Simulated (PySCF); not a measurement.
Ga(F)2(OH)(OH2) (F2GaH3O2), SMILES O.[OH][Ga]([F])[F] (of its parts, which are bonded in the computed structure), neutral, multiplicity 1.

Geometry: PBE0-D3(BJ)/def2-SVP. The structure was generated by enumeration; whether it is a known compound was not checked. The values are those of a single conformer.

These are PBE/def2-TZVP (PySCF) values and carry that method's errors.

Isolated molecule, no solvent.

Question: Estimate the frontier levels, gap, dipole moment and polarisability. (An estimate is asked for; the answer gives what the named calculation found.)

Answer: 
highest occupied level: -7.31 eV
lowest empty level: -1.77 eV
orbital gap: 5.55 eV
dipole moment: 3.81 D
quadrupole, principal values (traceless, Buckingham form, about the centre of nuclear charge): -11.76, -2.17, 13.93 D·Å
mean static polarisability: 35.5 bohr³ (5.26 Å³)
polarisability, principal values: 32.0, 36.9, 37.7 bohr³
